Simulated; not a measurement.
Series: Ge29H36 with surface Ge-H replaced by Ge-CH3. Gas-phase values, no solvent. Each species was relaxed from one start; no search for lower structures was made at this level. All members: neutral, multiplicity 1. Level: PBE-D3(BJ)/def2-SVP.  Orbital energies are measured against the vacuum level.

```
species                                                         k (number of CH3 groups)  HOMO (eV)
--------------------------------------------------------------  ------------------------  ---------
Ge29H36 nanodot                                                                        0      -5.91
Ge29H35(CH3)1 nanodot, groups spread as far apart as possible                          1   withheld
Ge29H34(CH3)2 nanodot, groups spread as far apart as possible                          2      -5.81
Ge29H32(CH3)4 nanodot, groups spread as far apart as possible                          4      -5.75
Ge29H30(CH3)6 nanodot, groups spread as far apart as possible                          6      -5.66
Ge29H24(CH3)12 nanodot, groups spread as far apart as possible                        12      -5.51
```

### Question
Fit HOMO = a + b·x to the 5 complete rows by least squares, with x = k, the number of CH3 groups. Give a, b and the rms residual, and predict the withheld value.

### Answer
Means of the 5 rows: x̄ = 4.8, ȳ = -5.728 eV. Σ(x − x̄)² = 84.8 and Σ(x − x̄)(y − ȳ) = 2.772, so b = 0.033 and a = ȳ − b·x̄ = -5.886 eV. The rms residual is 0.019 eV. At x = 1 the line gives -5.85 eV. The run for Ge29H35(CH3)1 nanodot, groups spread as far apart as possible gave -5.86 eV, so the line is off by 0.01 eV, within twice the rms residual.

Codes: unnamed code.
